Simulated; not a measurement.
Reactions of C₄H₁₀Si (`C[Si]C(C)C`).

Program: an electronic-structure code. Geometries: PBE0-D4/def2-TZVP. ΔE: electronic, gas phase. CBS: MP2 limit from def2 TZ/QZ plus the TZ coupled-cluster correction, frozen cores. This one scheme is used for every species. DFT in def2-TZVPP. Elements past krypton have def2 core potentials. For Br, Ge, Mg, Sn, Ti outer-core shells are correlated without core-valence functions, which leaves a few kJ/mol of doubt a bond. Scalar relativity is left out up to krypton. One conformer a species, not always the lowest.

```json
{"reaction": "`C[Si]C(C)C` → `C/C=C\\C[SiH3]`", "PBE0-D4 (eV)": "-0.70", "CCSD(T)/CBS(def2) (eV)": "-0.73"}
{"reaction": "`C[Si]C(C)C` + ethane → `CC[Si]C` + propane", "PBE0-D4 (eV)": "-0.03", "CCSD(T)/CBS(def2) (eV)": "-0.04"}
{"reaction": "`C[Si]C(C)C` + `[OH][Ti]([F])([F])[Cl]` → `CC(C)[Si]O` + `[CH3][Ti]([F])([F])[Cl]`", "PBE0-D4 (eV)": "0.07", "CCSD(T)/CBS(def2) (eV)": "-0.02"}
{"reaction": "`C[Si]C(C)C` + `[F][Ge][SH]` → `C[Si]S` + `C[CH](C)[Ge][F]`", "PBE0-D4 (eV)": "-0.09", "CCSD(T)/CBS(def2) (eV)": "-0.14"}
{"reaction": "`C[Si]C(C)C` + `[OH][Mg][Cl]` → `CC(C)[O][Mg][Cl]` + `C[SiH]`", "PBE0-D4 (eV)": "0.61", "CCSD(T)/CBS(def2) (eV)": "0.58"}
{"reaction": "`C[Si]C(C)C` + H₂ → `CC[Si]C` + CH₄", "PBE0-D4 (eV)": "-0.76", "CCSD(T)/CBS(def2) (eV)": "-0.73"}
{"reaction": "`C[Si]C(C)C` + HBr → `C[Si]Br` + propane", "PBE0-D4 (eV)": "-1.66", "CCSD(T)/CBS(def2) (eV)": "-1.64"}
{"reaction": "`C[Si]C(C)C` + HCl → `CC(C)[Si]Cl` + CH₄", "PBE0-D4 (eV)": "-1.58", "CCSD(T)/CBS(def2) (eV)": "-1.57"}
{"reaction": "`C[Si]C(C)C` + `[OH][SnH]([OH])[Cl]` → `C[O][SnH]([OH])[Cl]` + `CC(C)[SiH]`", "PBE0-D4 (eV)": "0.97", "CCSD(T)/CBS(def2) (eV)": "1.07"}
{"reaction": "`C[Si]C(C)C` + CH₃OH → `CO[Si]C` + propane", "PBE0-D4 (eV)": "-1.58", "CCSD(T)/CBS(def2) (eV)": "-1.62"}
```

Largest T1 diagnostic: 0.024, for `[OH][Ti]([F])([F])[Cl]`.

Wall-clock times of runs on species here (2 to 15 atoms): PBE0-D4/def2-TZVPP single point (25 runs), 0.05 to 7.5 s each; PBE0-D4/def2-TZVP vibrational analysis (23 runs), 0.15 s to 4.6 min each. They ran on 2 to 4 threads of various AMD EPYC, Arm Neoverse and Intel Xeon processors (where recorded). Some hosts were shared, so the times are rough. The program was a development build.
